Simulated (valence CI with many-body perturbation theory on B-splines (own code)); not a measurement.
## E1 line list for Rn LXXIV

Method: relativistic CI+MBPT: three valence electrons over a frozen Dirac-Fock core [Ne], radial functions for each j: 11 s, 11 p, 10 d, 8 f, 5 g, 2 h, with the one-electron correlation potential Σ1, the two-electron term Σ2, the three-electron term Σ3, Breit, model QED; selected CI, second order for the rest, scaled by the run's own slope (own B-spline code, finite nucleus).

The last digits are not significant, and no measured levels were compared; by estimate large intervals hold to a few tenths of a per cent, small ones and those within an open d or f shell to about a per cent.

Lines 151 to 200 of 580 in falling wavelength, among levels below 4775.9 eV, chosen from the strongest by gf and those to the six lowest levels. Wavelengths and rates use the calculated energies. Electric multipoles are in the length gauge, E1 and E2 with the static RPA response of the core. Weak lines are less certain than strong ones. Lines between different terms over intervals too small for the method are left out, as are lines whose strength nearly cancels. The highest levels of a list are the least certain.

Levels are named by their leading jj configuration (3d3/2^4 stands for four electrons in 3d with j = 3/2), which in mixed levels can hold well under half, so a name can repeat and another be missing. Letters in brackets count levels of one name in rising energy.

| λ vac (nm) | Upper | Lower | A (s⁻¹) | S (a.u.) with core polarisation | S without |
| --- | --- | --- | --- | --- | --- |
| 2.846 | (3s 3p3/2 3d5/2) J=5/2 [b] | (3s 3p3/2^2) J=3/2 | 9.98e+11 | 6.81e-02 | 6.89e-02 |
| 2.845 | (3d3/2 3d5/2^2) J=3/2 [a] | (3p3/2 3d3/2 3d5/2) J=5/2 [b] | 3.38e+11 | 1.54e-02 | 1.55e-02 |
| 2.844 | (3p1/2 3p3/2 3d5/2) J=3/2 [b] | (3p1/2 3p3/2^2) J=1/2 | 3.29e+11 | 1.50e-02 | 1.51e-02 |
| 2.842 | (3d3/2 3d5/2^2) J=3/2 [a] | (3p3/2 3d3/2 3d5/2) J=3/2 [a] | 4.71e+11 | 2.14e-02 | 2.16e-02 |
| 2.842 | (3p3/2 3d3/2 3d5/2) J=3/2 [b] | (3p3/2^2 3d3/2) J=1/2 | 5.17e+11 | 2.34e-02 | 2.37e-02 |
| 2.841 | (3p3/2^2 3d5/2) J=5/2 [b] | (3p3/2^3) J=3/2 | 1.17e+12 | 7.94e-02 | 8.03e-02 |
| 2.837 | (3s^2 3d5/2) J=5/2 | (3s^2 3p3/2) J=3/2 | 6.06e+11 | 4.10e-02 | 4.15e-02 |
| 2.835 | (3d3/2 3d5/2^2) J=3/2 [b] | (3p3/2 3d3/2 3d5/2) J=5/2 [d] | 6.94e+11 | 3.12e-02 | 3.16e-02 |
| 2.834 | (3s 3d5/2^2) J=5/2 | (3s 3p3/2 3d5/2) J=3/2 [a] | 1.53e+11 | 1.03e-02 | 1.04e-02 |
| 2.834 | (3s 3p1/2 3d5/2) J=7/2 | (3s 3p1/2 3p3/2) J=5/2 | 4.40e+11 | 3.96e-02 | 4.00e-02 |
| 2.833 | (3d3/2 3d5/2^2) J=7/2 [a] | (3p3/2 3d3/2 3d5/2) J=7/2 [a] | 3.26e+11 | 2.92e-02 | 2.95e-02 |
| 2.832 | (3p1/2 3d3/2 3d5/2) J=7/2 [b] | (3p1/2 3p3/2 3d3/2) J=5/2 [b] | 4.94e+11 | 4.43e-02 | 4.48e-02 |
| 2.831 | (3p1/2 3p3/2 3d5/2) J=5/2 [b] | (3p1/2 3p3/2^2) J=3/2 | 8.74e+11 | 5.88e-02 | 5.94e-02 |
| 2.827 | (3s 3d3/2 3d5/2) J=5/2 [a] | (3s 3p3/2 3d3/2) J=3/2 [a] | 4.84e+11 | 3.24e-02 | 3.28e-02 |
| 2.824 | (3p3/2 3d5/2^2) J=3/2 [b] | (3p3/2^2 3d5/2) J=3/2 | 1.16e+12 | 5.16e-02 | 5.22e-02 |
| 2.820 | (3s 3p3/2 3d5/2) J=7/2 [a] | (3s 3p3/2^2) J=5/2 | 6.53e+11 | 5.79e-02 | 5.85e-02 |
| 2.820 | (3p1/2 3d3/2 3d5/2) J=3/2 [b] | (3p1/2 3p3/2 3d3/2) J=1/2 [b] | 3.20e+11 | 1.42e-02 | 1.43e-02 |
| 2.817 | (3d3/2 3d5/2^2) J=11/2 | (3p3/2 3d3/2 3d5/2) J=11/2 | 2.47e+11 | 3.27e-02 | 3.30e-02 |
| 2.815 | (3d3/2 3d5/2^2) J=1/2 | (3p3/2 3d3/2 3d5/2) J=3/2 [a] | 3.91e+11 | 8.60e-03 | 8.69e-03 |
| 2.814 | (3d3/2 3d5/2^2) J=1/2 | (3p3/2 3d3/2 3d5/2) J=1/2 [a] | 4.53e+11 | 9.96e-03 | 1.01e-02 |
| 2.808 | (3s 3p1/2 3d5/2) J=5/2 [a] | (3s 3p1/2 3p3/2) J=3/2 [a] | 5.54e+11 | 3.64e-02 | 3.67e-02 |
| 2.807 | (3d3/2 3d5/2^2) J=5/2 [a] | (3p3/2 3d3/2 3d5/2) J=5/2 [a] | 2.06e+11 | 1.35e-02 | 1.36e-02 |
| 2.805 | (3s 3p3/2 3d5/2) J=3/2 [b] | (3s 3p3/2^2) J=1/2 | 4.89e+11 | 2.13e-02 | 2.16e-02 |
| 2.800 | (3s 3d5/2^2) J=5/2 | (3s 3p3/2 3d5/2) J=7/2 [a] | 1.43e+11 | 9.28e-03 | 9.39e-03 |
| 2.800 | (3p3/2 3d3/2 3d5/2) J=5/2 [c] | (3p3/2^2 3d3/2) J=3/2 [a] | 3.79e+11 | 2.47e-02 | 2.49e-02 |
| 2.800 | (3p1/2 3p3/2 3d5/2) J=7/2 [b] | (3p1/2 3p3/2^2) J=5/2 | 6.97e+11 | 6.04e-02 | 6.10e-02 |
| 2.799 | (3p1/2 3d5/2^2) J=1/2 | (3p1/2 3p3/2 3d5/2) J=3/2 [b] | 8.37e+11 | 1.81e-02 | 1.83e-02 |
| 2.795 | (3s 3d3/2 3d5/2) J=3/2 [a] | (3s 3p3/2 3d3/2) J=1/2 [a] | 3.81e+11 | 1.64e-02 | 1.66e-02 |
| 2.794 | (3d3/2 3d5/2^2) J=3/2 [b] | (3p3/2 3d3/2 3d5/2) J=3/2 [c] | 2.08e+11 | 8.97e-03 | 9.07e-03 |
| 2.788 | (3p1/2 3d5/2^2) J=9/2 | (3p1/2 3p3/2 3d5/2) J=9/2 | 2.26e+11 | 2.41e-02 | 2.44e-02 |
| 2.785 | (3d3/2 3d5/2^2) J=7/2 [b] | (3p3/2 3d3/2 3d5/2) J=7/2 [b] | 4.63e+11 | 3.95e-02 | 4.00e-02 |
| 2.781 | (3p1/2 3d5/2^2) J=5/2 | (3p1/2 3p3/2 3d5/2) J=5/2 [a] | 5.84e+11 | 3.72e-02 | 3.76e-02 |
| 2.780 | (3p1/2 3d5/2^2) J=7/2 | (3p1/2 3p3/2 3d5/2) J=7/2 [a] | 2.38e+11 | 2.02e-02 | 2.04e-02 |
| 2.778 | (3p1/2 3d5/2^2) J=3/2 | (3p1/2 3p3/2 3d5/2) J=3/2 [a] | 5.79e+11 | 2.45e-02 | 2.48e-02 |
| 2.772 | (3p3/2 3d3/2 3d5/2) J=3/2 [b] | (3p3/2^2 3d3/2) J=3/2 [a] | 3.66e+11 | 1.54e-02 | 1.55e-02 |
| 2.769 | (3p3/2 3d3/2 3d5/2) J=3/2 [c] | (3p3/2^2 3d3/2) J=1/2 | 2.19e+11 | 9.18e-03 | 9.28e-03 |
| 2.767 | (3s 3d5/2^2) J=1/2 | (3s 3p3/2 3d5/2) J=1/2 | 4.06e+11 | 8.50e-03 | 8.59e-03 |
| 2.762 | (3p1/2^2 3d5/2) J=5/2 | (3s 3p1/2 3d3/2) J=3/2 [a] | 1.42e+11 | 8.88e-03 | 8.98e-03 |
| 2.758 | (3s 3p1/2 3d5/2) J=5/2 [b] | (3s 3p1/2 3p3/2) J=5/2 | 1.27e+11 | 7.89e-03 | 7.98e-03 |
| 2.756 | (3d3/2 3d5/2^2) J=9/2 | (3p3/2 3d3/2 3d5/2) J=9/2 [a] | 2.96e+11 | 3.06e-02 | 3.10e-02 |
| 2.750 | (3d5/2^3) J=9/2 | (3p3/2 3d5/2^2) J=11/2 | 8.20e+10 | 8.41e-03 | 8.50e-03 |
| 2.748 | (3s 3d3/2 3d5/2) J=9/2 | (3s 3p3/2 3d3/2) J=7/2 | 6.24e+11 | 6.39e-02 | 6.46e-02 |
| 2.742 | (3s 3d5/2^2) J=5/2 | (3s 3p3/2 3d5/2) J=5/2 [a] | 7.84e+11 | 4.79e-02 | 4.84e-02 |
| 2.736 | (3d3/2 3d5/2^2) J=5/2 [b] | (3p3/2 3d3/2 3d5/2) J=5/2 [b] | 2.66e+11 | 1.62e-02 | 1.63e-02 |
| 2.730 | (3s 3p1/2 3d5/2) J=3/2 | (3s 3p1/2 3p3/2) J=5/2 | 2.39e+10 | 9.60e-04 | 9.72e-04 |
| 2.728 | (3s 3d5/2^2) J=3/2 | (3s 3p3/2 3d5/2) J=3/2 [a] | 4.44e+11 | 1.78e-02 | 1.80e-02 |
| 2.712 | (3d5/2^3) J=3/2 | (3p3/2 3d5/2^2) J=5/2 [a] | 5.17e+11 | 2.03e-02 | 2.06e-02 |
| 2.698 | (3s 3d3/2 3d5/2) J=7/2 [b] | (3s 3p3/2 3d3/2) J=7/2 | 1.13e+11 | 8.78e-03 | 8.88e-03 |
| 2.692 | (3s 3d5/2^2) J=9/2 | (3s 3p3/2 3d5/2) J=9/2 | 3.51e+11 | 3.38e-02 | 3.42e-02 |
| 2.670 | (3s 3p3/2 3d5/2) J=7/2 [b] | (3s 3p3/2^2) J=5/2 | 3.76e+11 | 2.82e-02 | 2.85e-02 |

A run of the calculation behind this needed 37 s of wall time on one thread of AMD EPYC 9B45 (Zen 5). The host was shared with other jobs, which can slow a run.
